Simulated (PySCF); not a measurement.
Static response to an electric field

Species: Mo(THF)(CO)5, C₉H₈MoO₆ (singlet state).
Geometry (PBE0-D3(BJ)/def2-SVP, Å), atoms numbered from 1 in this order:
```
atom  x, y, z in Å
Mo1   -0.3220    0.1768   -1.7411
O2     0.0726   -0.0370    0.4845
C3     1.2139    0.5029    1.1543
C4     0.9004    0.3613    2.6328
C5     0.0419   -0.9000    2.6553
C6    -0.7783   -0.7459    1.3875
H7     1.3499    1.5435    0.8255
H8     2.1054   -0.0766    0.8573
H9     1.8069    0.2863    3.2491
H10    0.3204    1.2287    2.9860
H11    0.6770   -1.7979    2.5931
H12   -0.5842   -0.9895    3.5536
H13   -1.0624   -1.7004    0.9210
H14   -1.6940   -0.1510    1.5504
C15   -0.6614    0.3781   -3.6622
O16   -0.8585    0.4987   -4.7913
C17    1.6000   -0.3501   -2.1875
O18    2.6629   -0.6460   -2.4960
C19   -2.2678    0.6958   -1.3833
O20   -3.3671    0.9849   -1.2405
C21    0.2275    2.1441   -1.6957
O22    0.5300    3.2489   -1.7311
C23   -0.8772   -1.7824   -1.9042
O24   -1.1935   -2.8734   -2.0576
```

Level: CAM-B3LYP/def2-SVPD (PySCF), static field, nuclei fixed, core orbitals frozen in the response. The polarisability tensor in these axes (au):

```
x   177.68   3.09  -2.31
y     3.09 176.23   0.74
z    -2.31   0.74 164.09
```

Task: Diagonalise the tensor; give its mean and Δα, where Δα² is half the sum of the squared differences of the eigenvalues.

Result: Principal values 163.58, 174.17 and 180.25 au; mean 172.67 au = 25.59 Å³ = 28.47 × 10⁻⁴⁰ C²·m²/J; Δα = 14.61 au (8 % of the mean).

Task: What is the dipole moment, and where does it point?

Result: (1.28, -0.71, 7.26) D, 7.40 D in size, pointing from the negative to the positive side. Measured along this direction, the outermost atoms are O16 at the negative end and H12 and H9 at the positive end.

Task: Give the principal axes and the span of the nuclei along them.

Result: Largest value along (0.80, 0.60, -0.09), where the nuclei span 5.00 Å; middle along (-0.57, 0.80, 0.19), 5.00 Å; least along (0.18, -0.10, 0.98), 8.37 Å. 

Task: Rayleigh depolarisation ratio (linearly polarised light, static tensor)?

Result: ρ = 3Δα²/(45ᾱ² + 4Δα²) = 640.7/(1341611 + 854.2) = 0.000477.

Task: Form Σ f/ω² (atomic units) for the 10 lowest TDDFT singlets, given as eV and f, and set it beside the mean polarisability, which is this sum over all singlets: 3.02, 0.0213; 3.15, 0.0175; 3.17, 0.0002; 3.56, 0.0000; 3.64, 0.0003; 3.90, 0.0010; 3.93, 0.0080; 4.11, 0.0004; 4.21, 0.0027; 4.42, 0.0000.

Result: They add up to 3.63 au, 2.1 % of the 172.67 au; the largest single term is 1.72 au, from the state at 3.02 eV. Terms in order: 1.72, 1.30, 0.02, 0.00, 0.02, 0.05, 0.38, 0.02, 0.11, 0.00 au. Higher excitations give the rest. The strengths listed sum to 0.051.

Task: Refractivity n − 1 of an ideal gas of it at 500 K and 1 atm, from the electronic α?

Result: N = p/kT = 1.4678 × 10¹⁹ cm⁻³, so n − 1 = 2π × N × 25.59 × 10⁻²⁴ cm³ = 2360 × 10⁻⁶ at long wavelengths.

Task: Estimate the molar refractivity from the static electronic polarisability.

Result: Lorentz–Lorenz: R = (4π/3)N_A α = 2.5225 cm³/(mol·Å³) × 25.59 Å³ = 64.5 cm³/mol, in the limit of long wavelengths.

Isolated species at its PBE0-D3(BJ)/def2-SVP geometry, gas phase. Atoms past krypton carry effective core potentials; spin–orbit coupling is left out.

Time and hardware: the TDDFT CAM-B3LYP/def2-SVPD run behind this (24 atoms in its input) needed 2.8 min on 2 threads of Intel Xeon 6975P-C, with a peak memory of 4.2 GiB. The host was shared, so the time is rough.
